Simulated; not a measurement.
Exchange energies: the exact (Fock) value of the Kohn-Sham orbitals and density-functional approximations, as 100 (|E| - |E exact|)/|E exact|, negative where the magnitude is too small. Species: N4+ [He] 2s1; Cl2+ [Ne] 3s2 3p3. Method: non-relativistic Kohn-Sham, exchange-only PBE, spin-polarised, spherical densities, point nucleus; computed with a radial shooting solver on a logarithmic mesh with Libxc functionals. Every spin shell is full or empty, so the densities are truly spherical. Functionals are evaluated on that one density, not self-consistently.

functional,N4+,Cl2+
exact (hartree),-4.66343,-26.8791
LDA,-13.28,-7.87
B88,-0.32,-0.02
PBEsol,-5.59,-3.46
PW91,-0.98,-0.13
AM05,-10.38,-6.89
G96,-0.12,+0.08
EV93,+4.34,+1.17
MS2,+0.42,+0.08
TASK,-1.60,-2.98

Timing: of two timed runs behind this, the shorter took 0.11 s of wall time and the longer 0.18 s, on one thread (processor not recorded).
